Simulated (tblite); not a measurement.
Species: C9H7 (doublet state).
Numbering: `[CH:1]#[C:2][C:3]#[C:4][C@@H:5]([C:6]#[CH:7])[CH2:8][CH2:9]` (hydrogens: H10 on C1; H11 on C5; H12 on C7; H13, H14 on C8; H15, H16 on C9)

A start from a force field or distance geometry was refined with GFN2-xTB geometry optimisation, gas phase (tblite 0.8.0). Values at the start:

```json
{"coordinate": "C1≡C2", "start": "1.207 Å"}
{"coordinate": "C1–H10", "start": "1.059 Å"}
{"coordinate": "C2–C3", "start": "1.532 Å"}
{"coordinate": "C3≡C4", "start": "1.203 Å"}
{"coordinate": "C4–C5", "start": "1.479 Å"}
{"coordinate": "C5–C6", "start": "1.478 Å"}
{"coordinate": "C5–C8", "start": "1.536 Å"}
{"coordinate": "C5–H11", "start": "1.107 Å"}
{"coordinate": "C6≡C7", "start": "1.201 Å"}
{"coordinate": "C7–H12", "start": "1.069 Å"}
{"coordinate": "C8–C9", "start": "1.493 Å"}
{"coordinate": "C8–H13", "start": "1.106 Å"}
{"coordinate": "C8–H14", "start": "1.092 Å"}
{"coordinate": "C9–H15", "start": "1.092 Å"}
{"coordinate": "C1–C2–C3", "start": "178.5°"}
{"coordinate": "C2–C3–C4", "start": "178.4°"}
{"coordinate": "C3–C4–C5", "start": "178.6°"}
{"coordinate": "C4–C5–C6", "start": "111.9°"}
{"coordinate": "C4–C5–C8", "start": "111.2°"}
{"coordinate": "C5–C6–C7", "start": "179.5°"}
{"coordinate": "C5–C8–C9", "start": "114.2°"}
{"coordinate": "C6–C5–C8", "start": "110.1°"}
```

Q: How do these coordinates change at the GFN2-xTB level?

A: 
| coordinate | GFN2-xTB (Å or °) | change |
| --- | --- | --- |
| C2–C3 | 1.358 | -0.174 |
| C5–C8 | 1.582 | +0.046 |
| C4–C5 | 1.445 | -0.034 |
| C8–C9 | 1.462 | -0.031 |
| C5–C6 | 1.452 | -0.026 |
| C7–H12 | 1.049 | -0.020 |
| C9–H15 | 1.073 | -0.019 |
| C8–H13 | 1.093 | -0.013 |
| C1–H10 | 1.048 | -0.011 |
| C5–H11 | 1.098 | -0.009 |
| C3≡C4 | 1.207 | +0.004 |
| C6≡C7 | 1.197 | -0.004 |
| C1≡C2 | 1.204 | -0.003 |
| C8–H14 | 1.092 | 0.000 |
| C4–C5–C6 | 109.5 | -2.4 |
| C5–C8–C9 | 112.0 | -2.2 |
| C1–C2–C3 | 179.7 | +1.2 |
| C3–C4–C5 | 177.5 | -1.1 |
| C5–C6–C7 | 178.5 | -1.0 |
| C4–C5–C8 | 110.4 | -0.8 |
| C6–C5–C8 | 109.7 | -0.4 |
| C2–C3–C4 | 178.6 | +0.2 |

The energy falls by 60.3 kJ/mol over 50 L-BFGS steps, the largest force on an atom goes from 4.44 to 0.009 eV/Å, and the atoms move by 0.112 Å rms after alignment. The bond that changes most is C2–C3 (both ends carbon bonded to 2 C), which shortens by 0.174 Å. Bonds longer at the end by more than 0.005 Å: 1 of 15; shorter: 10. Rotational constants go from 2297, 848.4, 638.4 to 2322, 921.6, 683.6 MHz.

Time: 0.3 s wall. Hardware: an Arm Neoverse V1 with one thread, shared host with 32 logical CPUs at a one-minute load of 22.

Its GFN2-xTB frequencies are all real (lowest 55 cm⁻¹).

Shape of the structure used: `[CH:1]#[C:2][C:3]#[C:4][C@@H:5]([C:6]#[CH:7])[CH2:8][CH2:9]`: C4–C5–C8–C9 67°.

One conformer stands for the species.

The numbers are calculated, not measured.
